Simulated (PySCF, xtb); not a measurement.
Si(H)(I)(Me)2 (C₂H₇ISi), SMILES C[SiH](C)I.

GFN2-xTB (xtb) at its own geometry gives an orbital gap of 5.54 eV and a dipole moment of 5.90 D.

Geometry: B3LYP-D3(BJ)/def2-SVP. The def2 effective core potentials stand for the cores of I; spin–orbit coupling is left out.

Problem. What does PBE/def2-TZVP (PySCF) give? (An estimate is asked for; the answer gives what the named calculation found.)

Solution. gap 5.18 eV (levels -6.24 and -1.06 eV), dipole 2.31 D.
